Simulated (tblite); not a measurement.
Input of a run (GFN2-xTB geometry optimisation, gas phase (tblite 0.8.0)), started from a force field or distance geometry:
```
{"job": {"kind": "relax", "xc": "GFN2-xTB", "basis": "xTB"}, "charge": 0, "multiplicity": 1}
C      3.000500     0.025600    -0.551600
C      1.967500    -0.183500     0.549300
C      0.547000     0.241100     0.188100
C     -0.347500     0.187700     1.450400
C     -1.759800     0.752400     1.281800
Si    -2.717000    -0.064500    -0.133800
C     -1.407200    -0.169200    -1.471000
F     -1.817700    -1.053100    -2.413800
C     -0.029300    -0.630300    -0.959000
H      2.961900     1.059700    -0.908800
H      2.816000    -0.644500    -1.398100
H      3.996900    -0.175900    -0.173700
H      1.976600    -1.242400     0.866500
H      2.307800     0.387000     1.429700
H      0.571800     1.297400    -0.152800
H      0.136500     0.743800     2.278800
H     -0.411400    -0.857900     1.805900
H     -1.684900     1.821600     1.063200
H     -2.324500     0.650900     2.212500
H     -3.155500    -1.409200     0.319300
H     -3.884800     0.773700    -0.520000
H     -1.310000     0.805200    -1.955200
H      0.649700    -0.613100    -1.808400
H     -0.093900    -1.682800    -0.637700
```

Output (eV, eV/Å):
```
step      E/eV     max force
  0    -791.92055    1.345
  1    -791.99412    0.620
  2    -792.01252    0.205
  3    -792.02204    0.220
  4    -792.03092    0.288
  5    -792.03850    0.275
  6    -792.04387    0.159
  7    -792.04742    0.131
  8    -792.04996    0.109
  9    -792.05187    0.107
 10    -792.05326    0.109
 11    -792.05437    0.094
 12    -792.05544    0.077
 13    -792.05649    0.061
 14    -792.05730    0.052
 15    -792.05785    0.049
 16    -792.05830    0.057
 17    -792.05880    0.056
 18    -792.05935    0.050
 19    -792.05993    0.058
 20    -792.06052    0.061
 21    -792.06112    0.062
 22    -792.06165    0.050
 23    -792.06204    0.043
 24    -792.06236    0.036
 25    -792.06271    0.052
 26    -792.06313    0.057
 27    -792.06353    0.047
 28    -792.06385    0.035
 29    -792.06412    0.039
 30    -792.06439    0.047
 31    -792.06462    0.031
 32    -792.06477    0.023
 33    -792.06486    0.024
 34    -792.06496    0.026
 35    -792.06508    0.026
 36    -792.06521    0.028
 37    -792.06533    0.027
 38    -792.06543    0.022
 39    -792.06554    0.025
 40    -792.06567    0.025
 41    -792.06578    0.027
 42    -792.06588    0.023
 43    -792.06597    0.024
 44    -792.06608    0.025
 45    -792.06618    0.020
 46    -792.06625    0.014
 47    -792.06629    0.015
 48    -792.06633    0.014
 49    -792.06637    0.017
 50    -792.06642    0.015
 51    -792.06647    0.019
 52    -792.06652    0.017
 53    -792.06657    0.012
 54    -792.06661    0.013
 55    -792.06665    0.015
 56    -792.06670    0.018
 57    -792.06675    0.016
 58    -792.06681    0.017
 59    -792.06688    0.019
 60    -792.06696    0.019
 61    -792.06705    0.019
 62    -792.06715    0.021
 63    -792.06727    0.025
 64    -792.06738    0.022
 65    -792.06747    0.018
 66    -792.06754    0.017
 67    -792.06760    0.021
 68    -792.06766    0.018
 69    -792.06772    0.015
 70    -792.06776    0.014
 71    -792.06779    0.013
 72    -792.06782    0.014
 73    -792.06786    0.018
 74    -792.06793    0.024
 75    -792.06801    0.022
 76    -792.06808    0.018
 77    -792.06814    0.020
 78    -792.06819    0.018
 79    -792.06825    0.020
 80    -792.06831    0.017
 81    -792.06835    0.015
 82    -792.06839    0.015
 83    -792.06843    0.017
 84    -792.06847    0.014
 85    -792.06850    0.014
 86    -792.06853    0.014
 87    -792.06857    0.013
 88    -792.06862    0.017
 89    -792.06868    0.017
 90    -792.06874    0.017
 91    -792.06878    0.015
 92    -792.06881    0.014
 93    -792.06884    0.010
```

Q: Summarise the run.

A: The energy falls by 3.4 kcal/mol over 93 L-BFGS steps, the largest force on an atom goes from 1.35 to 0.010 eV/Å, and the atoms move by 0.123 Å rms after alignment. The bond that changes most is Si6–C7 (SiH2 silicon to sp3 C–F carbon), which lengthens by 0.042 Å. Bonds longer at the end by more than 0.005 Å: 5 of 24; shorter: 13. Among the angles that change most is C5–Si6–H20, from 108.2° to 111.9°. The energy never rose by more than 1e-5 eV on the way. The first step brought 50 % of the lowering.

Q: What are the final bond lengths?

A: C1–C2 1.525 Å, C2–C3 1.536 Å, C3–C4 1.533 Å, C4–C5 1.529 Å, C5–Si6 1.900 Å, Si6–C7 1.917 Å, C7–F8 1.395 Å, C7–C9 1.524 Å, C3–C9 1.531 Å, C1–H10 1.088 Å, C1–H11 1.087 Å, C1–H12 1.088 Å, C2–H13 1.092 Å, C2–H14 1.093 Å, C3–H15 1.097 Å, C4–H16 1.094 Å, C4–H17 1.093 Å, C5–H18 1.092 Å, C5–H19 1.090 Å, Si6–H20 1.465 Å, Si6–H21 1.464 Å, C7–H22 1.097 Å, C9–H23 1.092 Å, C9–H24 1.093 Å. Numbering counts from 1 in the input's order; the species is `CC[C@@H]1CC[SiH2][C@H](F)C1`.

Its GFN2-xTB frequencies are all real (lowest 56 cm⁻¹). The numbers are those of one conformer. 3 starts were optimised and ended at 0.00, 3.07 and 3.60 kcal/mol (GFN2-xTB); the lowest of these is shown.

All values are computed, not measured.

Wall-clock times with 24 atoms in the input: GFN2-xTB geometry optimisation, 1.4 s; GFN2-xTB harmonic vibrations run, 2 s. They ran on one thread of Arm Neoverse N1. Each time covers all that its run computed. The hosts were shared with other jobs.
